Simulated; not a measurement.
The lawrencium ion Lr4+, configuration [Xe] 4f14 5d10 5f13 6s1.75 6p6 6d0.25 (fractional occupations, a model configuration).

Method: scalar-relativistic Kohn-Sham, XLYP, spin-polarised, spherical densities, point nucleus; open shells are filled with parallel spins first (spin-orbit coupling, left out, can overturn this in heavy ions); computed with a radial shooting solver on a logarithmic mesh with Libxc functionals.

Energy parts (eV):
total: -1021745.61
kinetic: 1280403.37
electron-nucleus: -2655011.04
Hartree: 368761.42
exchange-correlation: -15899.36

Orbitals (lengths in bohr, moments of r in powers of bohr; r(max) is where P^2 peaks):
1s up: occ. 1; eigenvalue (eV) -154417.5; <1/r> 154.8; r(max) 0.006451; <r^2> 0.0001854; <r> 0.01138
1s down: occ. 1; eigenvalue (eV) -154417.4; <1/r> 154.8; r(max) 0.006451; <r^2> 0.0001854; <r> 0.01138
2s up: occ. 1; eigenvalue (eV) -30250.51; <1/r> 36.48; r(max) 0.04001; <r^2> 0.002731; <r> 0.04775
2s down: occ. 1; eigenvalue (eV) -30250.48; <1/r> 36.48; r(max) 0.04001; <r^2> 0.002731; <r> 0.04775
2p up: occ. 3; eigenvalue (eV) -23876.22; <1/r> 27.99; r(max) 0.03566; <r^2> 0.002640; <r> 0.04633
2p down: occ. 3; eigenvalue (eV) -23876.20; <1/r> 27.99; r(max) 0.03566; <r^2> 0.002640; <r> 0.04633
3s up: occ. 1; eigenvalue (eV) -7934.654; <1/r> 13.22; r(max) 0.1145; <r^2> 0.01760; <r> 0.1238
3s down: occ. 1; eigenvalue (eV) -7934.465; <1/r> 13.22; r(max) 0.1145; <r^2> 0.01760; <r> 0.1238
3p up: occ. 3; eigenvalue (eV) -6211.995; <1/r> 10.90; r(max) 0.1206; <r^2> 0.02000; <r> 0.1312
3p down: occ. 3; eigenvalue (eV) -6211.792; <1/r> 10.90; r(max) 0.1206; <r^2> 0.02000; <r> 0.1312
3d up: occ. 5; eigenvalue (eV) -4993.660; <1/r> 9.952; r(max) 0.09921; <r^2> 0.01685; <r> 0.1201
3d down: occ. 5; eigenvalue (eV) -4993.492; <1/r> 9.952; r(max) 0.09921; <r^2> 0.01685; <r> 0.1201
4s up: occ. 1; eigenvalue (eV) -2182.303; <1/r> 5.789; r(max) 0.2538; <r^2> 0.07942; <r> 0.2653
4s down: occ. 1; eigenvalue (eV) -2182.165; <1/r> 5.789; r(max) 0.2538; <r^2> 0.07942; <r> 0.2653
4p up: occ. 3; eigenvalue (eV) -1623.636; <1/r> 4.888; r(max) 0.2777; <r^2> 0.09658; <r> 0.2917
4p down: occ. 3; eigenvalue (eV) -1623.517; <1/r> 4.888; r(max) 0.2777; <r^2> 0.09658; <r> 0.2917
4d up: occ. 5; eigenvalue (eV) -1159.317; <1/r> 4.401; r(max) 0.2801; <r^2> 0.1042; <r> 0.3012
4d down: occ. 5; eigenvalue (eV) -1159.183; <1/r> 4.401; r(max) 0.2801; <r^2> 0.1042; <r> 0.3012
4f up: occ. 7; eigenvalue (eV) -698.9562; <1/r> 4.060; r(max) 0.2384; <r^2> 0.09723; <r> 0.2897
4f down: occ. 7; eigenvalue (eV) -698.7609; <1/r> 4.060; r(max) 0.2385; <r^2> 0.09721; <r> 0.2897
5s up: occ. 1; eigenvalue (eV) -546.1562; <1/r> 2.696; r(max) 0.5132; <r^2> 0.3188; <r> 0.5341
5s down: occ. 1; eigenvalue (eV) -545.6116; <1/r> 2.697; r(max) 0.5131; <r^2> 0.3186; <r> 0.5339
5p up: occ. 3; eigenvalue (eV) -365.5191; <1/r> 2.261; r(max) 0.5787; <r^2> 0.4175; <r> 0.6099
5p down: occ. 3; eigenvalue (eV) -364.8444; <1/r> 2.263; r(max) 0.5786; <r^2> 0.4171; <r> 0.6097
5d up: occ. 5; eigenvalue (eV) -203.9515; <1/r> 1.908; r(max) 0.6425; <r^2> 0.5563; <r> 0.7002
5d down: occ. 5; eigenvalue (eV) -203.1793; <1/r> 1.909; r(max) 0.6423; <r^2> 0.5559; <r> 0.6999
5f up: occ. 7; eigenvalue (eV) -56.4130; <1/r> 1.387; r(max) 0.7576; <r^2> 1.072; <r> 0.9483
5f down: occ. 6; eigenvalue (eV) -55.5959; <1/r> 1.386; r(max) 0.7571; <r^2> 1.076; <r> 0.9496
6s up: occ. 1; eigenvalue (eV) -114.8582; <1/r> 1.161; r(max) 1.062; <r^2> 1.480; <r> 1.152
6s down: occ. 0.75; eigenvalue (eV) -114.0575; <1/r> 1.159; r(max) 1.062; <r^2> 1.483; <r> 1.153
6p up: occ. 3; eigenvalue (eV) -71.4723; <1/r> 0.8989; r(max) 1.291; <r^2> 2.321; <r> 1.440
6p down: occ. 3; eigenvalue (eV) -70.8221; <1/r> 0.8964; r(max) 1.292; <r^2> 2.333; <r> 1.443
6d up: occ. 0.25; eigenvalue (eV) -36.6555; <1/r> 0.6129; r(max) 1.754; <r^2> 4.753; <r> 2.050
6d down: occ. 0; eigenvalue (eV) -36.2760; <1/r> 0.6084; r(max) 1.762; <r^2> 4.814; <r> 2.064
6f up: occ. 0; eigenvalue (eV) -16.7742; <1/r> 0.3306; r(max) 3.305; <r^2> 15.17; <r> 3.684
7s up: occ. 0; eigenvalue (eV) -36.6388; <1/r> 0.4846; r(max) 2.434; <r^2> 7.564; <r> 2.616
7s down: occ. 0; eigenvalue (eV) -36.4400; <1/r> 0.4826; r(max) 2.448; <r^2> 7.601; <r> 2.623
7p up: occ. 0; eigenvalue (eV) -26.9029; <1/r> 0.3926; r(max) 3.064; <r^2> 11.48; <r> 3.222
7p down: occ. 0; eigenvalue (eV) -26.7435; <1/r> 0.3932; r(max) 3.065; <r^2> 11.46; <r> 3.219

The highest occupied level is 6d up at -36.656 eV. Spin moment in Bohr magnetons: 1.5. Summed over all electrons, <r^2> = 43.89 bohr^2, which gives a Langevin (diamagnetic) susceptibility term of -34.8 x 10^-6 cm^3/mol. The density falls to 0.001 e/bohr^3 at r = 3.16 bohr.

Run time: the calculation behind this took 0.47 s of wall time on one thread (processor not recorded).
